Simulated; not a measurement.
Problem. Np III, 91 electrons, occupied as [Rn] 5f4 7p1 (not the ground configuration). Calculated with a radial shooting solver on a logarithmic mesh with Libxc functionals: scalar-relativistic Kohn-Sham, PBEsol, spin-polarised, spherical densities, point nucleus; open shells are filled with parallel spins first (spin-orbit coupling, left out, can overturn this in heavy ions). Some entries of the table are withheld. Estimate them.

orbital,occ.,eigenvalue (eV),r(max) (bohr),<r> (bohr)
1s up,1,-119208.0,0.007955,0.01342
1s down,1,-119208.0,0.007955,0.01342
2s up,1,-22395.34,0.04746,0.05635
2s down,1,-22395.32,0.04746,0.05635
2p up,3,-18525.14,0.04071,0.05270
2p down,3,-18525.13,0.04071,0.05270
3s up,1,-5687.441,0.1345,0.1454
3s down,1,-5687.057,0.1345,0.1454
3p up,3,-4616.745,0.1376,0.1500
3p down,3,-4616.346,0.1376,0.1500
3d up,5,-3706.764,0.1125,0.1365
3d down,5,-3706.449,0.1125,0.1365
4s up,1,-1471.341,0.2992,0.3146
4s down,1,-1471.073,0.2993,0.3146
4p up,3,-1121.942,0.3206,0.3395
4p down,3,-1121.709,0.3206,0.3395
4d up,5,-776.8717,0.3235,0.3521
4d down,5,-776.6173,0.3235,0.3521
4f up,7,-413.0067,0.2803,0.3474
4f down,7,-412.6206,0.2804,0.3473
5s up,1,-342.5802,0.6204,0.6530
5s down,1,-341.2886,0.6198,0.6519
5p up,3,-234.0910,0.6904,0.7363
5p down,3,-232.3842,0.6894,0.7346
5d up,5,-121.6613,0.7798,0.8630
5d down,5,-119.5162,0.7778,0.8607
6s up,1,-67.2411,1.315,1.428
6s down,1,-64.9329,1.318,1.436
6p up,3,-40.7848,1.568,1.745
6p down,3,-38.9440,1.578,1.762
5f up,4,-21.3113,1.019,(1)
5f down,0,-19.0346,1.017,(2)
7s up,0,-17.1872,3.085,3.395
6d up,0,-16.8588,2.171,2.602
7s down,0,-16.0372,3.105,3.373
6d down,0,-15.6311,2.196,2.622
7p up,1,-11.9771,3.972,4.269

Solution. 
(1) 5f up <r> (bohr): 1.350
(2) 5f down <r> (bohr): 1.373

Cost: the run behind this took 0.52 s of wall time on one thread (processor not recorded).
